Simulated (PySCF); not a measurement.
PySCF input file for Ga(F)2(NH2) (F2GaH2N), SMILES [F][Ga]([F])[NH2], HF/def2-TZVPD. Geometry optimised at r2SCAN-D4/def2-SVP. The values are those of a single conformer.

```python
import numpy as np
from pyscf import gto, scf, dft, lo
from pyscf.data import radii
from pyscf.prop.polarizability import rks as pol

mol = gto.M(
    atom='''
    Ga    0.00758111    0.00936609   -0.00000000
    F     0.93560190   -0.00799976    1.47353319
    F     0.93560191   -0.00799976   -1.47353319
    N    -1.77847502   -0.05503701   -0.00000000
    H    -2.31326180    0.11945300   -0.84337185
    H    -2.31326181    0.11945301    0.84337185
    ''',
    basis='def2-TZVPD',
    charge=0,
    spin=0,
    symmetry=True,
    max_memory=1600,
    verbose=4,
)
mf = scf.RHF(mol).density_fit(auxbasis='def2-universal-jkfit')
mf.conv_tol = 1e-10
mf.max_cycle = 100
mf.kernel()
mf.analyze()

# [left out here: the lines that compute and print the populations, bond orders and multipoles]
```

Output:

```
[...]
MO #112 (A" #45), energy= 2.13402942374647 occ= 0
MO #113 (A' #68), energy= 2.2065441529657 occ= 0
MO #114 (A" #46), energy= 2.37961700767622 occ= 0
MO #115 (A' #69), energy= 2.45695987971483 occ= 0
MO #116 (A' #70), energy= 2.5142370628963 occ= 0
MO #117 (A" #47), energy= 2.60285448851862 occ= 0
MO #118 (A' #71), energy= 2.60615595641865 occ= 0
MO #119 (A" #48), energy= 2.60760940724757 occ= 0
MO #120 (A' #72), energy= 2.61873145417701 occ= 0
MO #121 (A" #49), energy= 2.6403706463489 occ= 0
MO #122 (A' #73), energy= 2.64853047840743 occ= 0
MO #123 (A' #74), energy= 2.66016098138208 occ= 0
MO #124 (A" #50), energy= 2.67823872893145 occ= 0
MO #125 (A' #75), energy= 2.70170735575256 occ= 0
MO #126 (A' #76), energy= 2.77443692093927 occ= 0
MO #127 (A' #77), energy= 2.7825045416952 occ= 0
MO #128 (A" #51), energy= 2.78931043919687 occ= 0
MO #129 (A" #52), energy= 2.80828846343903 occ= 0
MO #130 (A' #78), energy= 2.83539414634045 occ= 0
MO #131 (A" #53), energy= 3.03314815373063 occ= 0
MO #132 (A' #79), energy= 3.06180195425959 occ= 0
MO #133 (A" #54), energy= 3.14165740437034 occ= 0
MO #134 (A' #80), energy= 3.16957117726528 occ= 0
MO #135 (A" #55), energy= 3.20057056839703 occ= 0
MO #136 (A' #81), energy= 3.2755303004321 occ= 0
MO #137 (A' #82), energy= 3.62149429746916 occ= 0
MO #138 (A" #56), energy= 3.71956424394689 occ= 0
MO #139 (A' #83), energy= 3.84584928259131 occ= 0
MO #140 (A' #84), energy= 3.8794665626211 occ= 0
MO #141 (A" #57), energy= 3.96279806791981 occ= 0
MO #142 (A" #58), energy= 4.07497749387469 occ= 0
MO #143 (A' #85), energy= 4.12269033505886 occ= 0
MO #144 (A" #59), energy= 4.27382404641349 occ= 0
MO #145 (A' #86), energy= 4.27522178257062 occ= 0
MO #146 (A' #87), energy= 4.50439341713701 occ= 0
MO #147 (A' #88), energy= 4.59900736203494 occ= 0
MO #148 (A' #89), energy= 4.63666874182357 occ= 0
MO #149 (A" #60), energy= 4.65761437877798 occ= 0
MO #150 (A" #61), energy= 4.70086246542024 occ= 0
MO #151 (A' #90), energy= 4.74623710160954 occ= 0
MO #152 (A" #62), energy= 4.87888918765262 occ= 0
MO #153 (A' #91), energy= 4.88227677924752 occ= 0
MO #154 (A" #63), energy= 4.96014308593423 occ= 0
MO #155 (A" #64), energy= 5.20239993974442 occ= 0
MO #156 (A' #92), energy= 5.26079833593411 occ= 0
MO #157 (A' #93), energy= 5.29753349414976 occ= 0
MO #158 (A' #94), energy= 5.50520021209274 occ= 0
MO #159 (A" #65), energy= 5.53661114867049 occ= 0
MO #160 (A" #66), energy= 5.73125474692439 occ= 0
MO #161 (A' #95), energy= 6.1876484266189 occ= 0
MO #162 (A' #96), energy= 6.36003685273239 occ= 0
MO #163 (A" #67), energy= 7.42517429209834 occ= 0
MO #164 (A" #68), energy= 7.43441804157911 occ= 0
MO #165 (A" #69), energy= 7.43457521819211 occ= 0
MO #166 (A' #97), energy= 7.43516767665157 occ= 0
MO #167 (A' #98), energy= 7.43692006944078 occ= 0
MO #168 (A" #70), energy= 7.44796420644147 occ= 0
MO #169 (A' #99), energy= 7.46536606622984 occ= 0
MO #170 (A' #100), energy= 7.48394775982097 occ= 0
MO #171 (A' #101), energy= 7.51832535682686 occ= 0
MO #172 (A' #102), energy= 7.52458664894607 occ= 0
MO #173 (A" #71), energy= 7.53518117766457 occ= 0
MO #174 (A" #72), energy= 7.59110303557986 occ= 0
MO #175 (A" #73), energy= 7.62101328053137 occ= 0
MO #176 (A' #103), energy= 7.63898731928507 occ= 0
MO #177 (A" #74), energy= 9.11710114303434 occ= 0
MO #178 (A' #104), energy= 9.12404385762937 occ= 0
MO #179 (A" #75), energy= 9.13372693230115 occ= 0
MO #180 (A' #105), energy= 9.13989208761041 occ= 0
MO #181 (A' #106), energy= 9.18508920601542 occ= 0
MO #182 (A' #107), energy= 9.21400480686203 occ= 0
MO #183 (A" #76), energy= 9.23527032999153 occ= 0
MO #184 (A" #77), energy= 9.38697246016233 occ= 0
MO #185 (A' #108), energy= 9.56151514481325 occ= 0
MO #186 (A" #78), energy= 9.56327255708938 occ= 0
MO #187 (A' #109), energy= 33.4423403397663 occ= 0
MO #188 (A" #79), energy= 58.9503463744059 occ= 0
MO #189 (A' #110), energy= 59.0113636615688 occ= 0
 ** Mulliken pop on meta-lowdin orthogonal AOs  **
 ** Mulliken pop  **
pop of  0 Ga 1s           1.99997
pop of  0 Ga 2s           1.99966
pop of  0 Ga 3s           1.99340
pop of  0 Ga 4s           0.57694
pop of  0 Ga 5s           0.00563
pop of  0 Ga 6s           0.00060
pop of  0 Ga 7s           0.00091
pop of  0 Ga 2px          1.99998
pop of  0 Ga 2py          1.99998
pop of  0 Ga 2pz          1.99998
pop of  0 Ga 3px          1.99985
pop of  0 Ga 3py          1.99976
pop of  0 Ga 3pz          1.99983
pop of  0 Ga 4px          0.40167
pop of  0 Ga 4py          0.24789
pop of  0 Ga 4pz          0.29024
pop of  0 Ga 5px          0.00917
pop of  0 Ga 5py          0.00206
pop of  0 Ga 5pz          0.00962
pop of  0 Ga 6px          0.00020
pop of  0 Ga 6py          0.00035
pop of  0 Ga 6pz          0.00016
pop of  0 Ga 3dxy         1.99979
pop of  0 Ga 3dyz         1.99982
pop of  0 Ga 3dz^2        1.99900
pop of  0 Ga 3dxz         1.99876
pop of  0 Ga 3dx2-y2      1.99782
pop of  0 Ga 4dxy         0.00621
pop of  0 Ga 4dyz         0.00277
pop of  0 Ga 4dz^2        0.00407
pop of  0 Ga 4dxz         0.00308
pop of  0 Ga 4dx2-y2      0.00187
pop of  0 Ga 5dxy         0.00642
pop of  0 Ga 5dyz         0.00132
pop of  0 Ga 5dz^2        0.00080
pop of  0 Ga 5dxz         0.00038
pop of  0 Ga 5dx2-y2      0.00068
pop of  0 Ga 6dxy         0.00047
pop of  0 Ga 6dyz         0.00029
pop of  0 Ga 6dz^2        0.00052
pop of  0 Ga 6dxz         0.00111
pop of  0 Ga 6dx2-y2      0.00028
pop of  0 Ga 7dxy         0.00035
pop of  0 Ga 7dyz         0.00018
pop of  0 Ga 7dz^2        0.00020
pop of  0 Ga 7dxz         0.00016
pop of  0 Ga 7dx2-y2      0.00028
pop of  0 Ga 4f-3         0.00135
pop of  0 Ga 4f-2         0.00145
pop of  0 Ga 4f-1         0.00122
pop of  0 Ga 4f+0         0.00227
pop of  0 Ga 4f+1         0.00103
pop of  0 Ga 4f+2         0.00088
pop of  0 Ga 4f+3         0.00034
pop of  1 F 1s            1.99999
pop of  1 F 2s            1.85462
pop of  1 F 3s            0.00115
pop of  1 F 4s            0.00076
pop of  1 F 5s            0.00060
pop of  1 F 6s            0.00036
pop of  1 F 2px           1.91593
pop of  1 F 2py           1.94227
pop of  1 F 2pz           1.85196
pop of  1 F 3px           0.00266
pop of  1 F 3py           0.00255
pop of  1 F 3pz           0.00145
pop of  1 F 4px           0.00186
pop of  1 F 4py           0.00177
pop of  1 F 4pz           0.00209
pop of  1 F 5px           0.00041
pop of  1 F 5py           0.00063
pop of  1 F 5pz           0.00035
pop of  1 F 3dxy          0.00044
pop of  1 F 3dyz          0.00105
pop of  1 F 3dz^2         0.00182
pop of  1 F 3dxz          0.00222
pop of  1 F 3dx2-y2       0.00047
pop of  1 F 4dxy          0.00014
pop of  1 F 4dyz          0.00036
pop of  1 F 4dz^2         0.00055
pop of  1 F 4dxz          0.00072
pop of  1 F 4dx2-y2       0.00014
pop of  1 F 5dxy          0.00004
pop of  1 F 5dyz          0.00012
pop of  1 F 5dz^2         0.00015
pop of  1 F 5dxz          0.00010
pop of  1 F 5dx2-y2       0.00002
pop of  1 F 4f-3          0.00000
pop of  1 F 4f-2          0.00001
pop of  1 F 4f-1          0.00001
pop of  1 F 4f+0          0.00002
pop of  1 F 4f+1          0.00006
pop of  1 F 4f+2          0.00002
pop of  1 F 4f+3          0.00000
pop of  2 F 1s            1.99999
pop of  2 F 2s            1.85462
pop of  2 F 3s            0.00115
pop of  2 F 4s            0.00076
pop of  2 F 5s            0.00060
pop of  2 F 6s            0.00036
pop of  2 F 2px           1.91593
pop of  2 F 2py           1.94227
pop of  2 F 2pz           1.85196
pop of  2 F 3px           0.00266
pop of  2 F 3py           0.00255
pop of  2 F 3pz           0.00145
pop of  2 F 4px           0.00186
pop of  2 F 4py           0.00177
pop of  2 F 4pz           0.00209
pop of  2 F 5px           0.00041
pop of  2 F 5py           0.00063
pop of  2 F 5pz           0.00035
pop of  2 F 3dxy          0.00044
pop of  2 F 3dyz          0.00105
pop of  2 F 3dz^2         0.00182
pop of  2 F 3dxz          0.00222
pop of  2 F 3dx2-y2       0.00047
pop of  2 F 4dxy          0.00014
pop of  2 F 4dyz          0.00036
pop of  2 F 4dz^2         0.00055
pop of  2 F 4dxz          0.00072
pop of  2 F 4dx2-y2       0.00014
pop of  2 F 5dxy          0.00004
pop of  2 F 5dyz          0.00012
pop of  2 F 5dz^2         0.00015
pop of  2 F 5dxz          0.00010
pop of  2 F 5dx2-y2       0.00002
pop of  2 F 4f-3          0.00000
pop of  2 F 4f-2          0.00001
pop of  2 F 4f-1          0.00001
pop of  2 F 4f+0          0.00002
pop of  2 F 4f+1          0.00006
pop of  2 F 4f+2          0.00002
pop of  2 F 4f+3          0.00000
pop of  3 N 1s            1.99999
pop of  3 N 2s            1.32920
pop of  3 N 3s            0.00119
pop of  3 N 4s            0.00243
pop of  3 N 5s            0.00050
pop of  3 N 6s            0.00008
pop of  3 N 2px           1.35985
pop of  3 N 2py           1.77058
pop of  3 N 2pz           1.23300
pop of  3 N 3px           0.00153
pop of  3 N 3py           0.01988
pop of  3 N 3pz           0.00071
pop of  3 N 4px           0.00158
pop of  3 N 4py           0.00010
pop of  3 N 4pz           0.00093
pop of  3 N 3dxy          0.00046
pop of  3 N 3dyz          0.00067
pop of  3 N 3dz^2         0.00129
pop of  3 N 3dxz          0.00086
pop of  3 N 3dx2-y2       0.00170
pop of  3 N 4dxy          0.00005
pop of  3 N 4dyz          0.00002
pop of  3 N 4dz^2         0.00008
pop of  3 N 4dxz          0.00100
pop of  3 N 4dx2-y2       0.00021
pop of  3 N 5dxy          0.00049
pop of  3 N 5dyz          0.00007
pop of  3 N 5dz^2         0.00034
pop of  3 N 5dxz          0.00092
pop of  3 N 5dx2-y2       0.00045
pop of  3 N 4f-3          0.00025
pop of  3 N 4f-2          0.00003
pop of  3 N 4f-1          0.00020
pop of  3 N 4f+0          0.00007
pop of  3 N 4f+1          0.00081
pop of  3 N 4f+2          0.00020
pop of  3 N 4f+3          0.00024
pop of  4 H 1s            0.74216
pop of  4 H 2s            0.00393
pop of  4 H 3s            0.00301
pop of  4 H 2px           0.00070
pop of  4 H 2py           0.00434
pop of  4 H 2pz           0.00101
pop of  4 H 3px           0.00028
pop of  4 H 3py           0.00173
pop of  4 H 3pz           0.00046
pop of  5 H 1s            0.74216
pop of  5 H 2s            0.00393
pop of  5 H 3s            0.00301
pop of  5 H 2px           0.00070
pop of  5 H 2py           0.00434
pop of  5 H 2pz           0.00101
pop of  5 H 3px           0.00028
pop of  5 H 3py           0.00173
pop of  5 H 3pz           0.00046
 [note: PySCF takes these on meta-Lowdin orbitals]
 ** Mulliken atomic charges  **
charge of    0Ga =      1.42700
charge of    1F =     -0.58989
charge of    2F =     -0.58989
charge of    3N =     -0.73197
charge of    4H =      0.24238
charge of    5H =      0.24238
Dipole moment(X, Y, Z, Debye): -3.24771,  0.62738,  0.00000
Mulliken charges [ 1.0833 -0.4906 -0.4906 -0.5283  0.2131  0.2131] spin [0. 0. 0. 0. 0. 0.]
lowdin charges [ 0.6694 -0.297  -0.297  -0.0936  0.0091  0.0091] spin [0. 0. 0. 0. 0. 0.]
meta_lowdin charges [ 1.427  -0.5899 -0.5899 -0.732   0.2424  0.2424] spin [0. 0. 0. 0. 0. 0.]
IAO charges [ 1.5446 -0.6076 -0.6076 -0.89    0.2803  0.2803] spin [0. 0. 0. 0. 0. 0.]
bond order Ga1-F2: Mayer 0.793, Wiberg (Lowdin) 1.437
bond order Ga1-F3: Mayer 0.793, Wiberg (Lowdin) 1.437
bond order F2-F3: Mayer 0.005, Wiberg (Lowdin) 0.127
bond order Ga1-N4: Mayer 1.238, Wiberg (Lowdin) 1.295
bond order F2-N4: Mayer 0.012, Wiberg (Lowdin) 0.129
bond order F3-N4: Mayer 0.012, Wiberg (Lowdin) 0.129
bond order Ga1-H5: Mayer 0.008, Wiberg (Lowdin) 0.161
bond order N4-H5: Mayer 0.985, Wiberg (Lowdin) 1.152
bond order Ga1-H6: Mayer 0.008, Wiberg (Lowdin) 0.161
bond order N4-H6: Mayer 0.985, Wiberg (Lowdin) 1.152
bond order H5-H6: Mayer -0.008, Wiberg (Lowdin) 0.133
dipole / D [-3.2477  0.6274  0.    ] traceless quadrupole (Buckingham) / D A [[ 1.9762 -1.9736 -0.    ]
 [-1.9736  4.9801  0.    ]
 [-0.      0.     -6.9563]]
ESP charges [ 1.4463 -0.5211 -0.5211 -1.2155  0.4057  0.4057]
Isotropic polarizability 29.1402423653
Polarizability anisotropy 6.23146739386
 [note: both in bohr^3; this anisotropy uses only the diagonal elements and leaves out xy = 0.666, so the full anisotropy is slightly larger]
```

The calculation finished and met its thresholds.

Cost: around 27 core-seconds (rough).
